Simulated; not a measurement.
Reactions of CH6BClGeO (`O[B]([GeH3])CCl`).

Calculated with an electronic-structure code (gas phase, PBE0-D4/def2-TZVP geometries, no zero-point term in ΔE). CCSD(T)/CBS is the MP2 limit (def2-TZVPP, def2-QZVPP) plus CCSD(T) − MP2 in def2-TZVPP, frozen cores. This one scheme is used for every species. DFT in def2-TZVPP. For Ge outer-core shells are correlated without core-valence functions, which leaves a few kJ/mol of doubt a bond. Scalar relativity is left out up to krypton. Each species was taken in one conformer, which may not be the lowest. Close contacts that the SMILES don't draw, and that count in the energies: Cl···Al 2.60 Å in `O[B]([AlH2])CCl`.

| reaction | B2PLYP (eV) | PBE0-D4 (eV) |
| --- | --- | --- |
| `O[B]([GeH3])CCl` + acetic acid → `O=C(O)[CH2][GeH3]` + `OBCCl` | -0.13 | -0.08 |
| `O[B]([GeH3])CCl` + silanol → `O[SiH2][GeH3]` + `OBCCl` | -0.37 | -0.41 |
| `O[B]([GeH3])CCl` + `[AlH3]` → `O[B]([AlH2])CCl` + GeH₄ | 0.05 | -0.03 |
| `O[B]([GeH3])CCl` + `FC1CC1` → `F[C@H]1C[C@@H]1[GeH3]` + `OBCCl` | -0.12 | -0.07 |
| `O[B]([GeH3])CCl` + `C[CH2][AlH2]` → `C[CH]([AlH2])CCl` + `O[BH][GeH3]` | 0.42 | 0.43 |
| `O[B]([GeH3])CCl` + H₂ → `OBCCl` + GeH₄ | -0.53 | -0.45 |
| `O[B]([GeH3])CCl` + HCl → `OB(Cl)CCl` + GeH₄ | -1.22 | -1.18 |

(1) Give the CCSD(T)/CBS values in the same order. (An estimate is asked.)

Largest T1 diagnostic: 0.015, for `CC(=O)O`.

Answers

(1) The calculation gave: -0.11, -0.34, 0.05, -0.13, 0.40, -0.42, -1.14 eV.

Wall-clock times of runs on species here (2 to 13 atoms): PBE0-D4/def2-TZVPP single point (17 runs), 0.05 to 7 s each on 2 to 4 threads; PBE0-D4/def2-TZVP vibrational analysis (12 runs), 0.15 s to 3.5 min each on 2 threads. They ran on various Arm Neoverse and Intel Xeon processors (where recorded). Some hosts were shared, so the times are rough. The program was a development build.
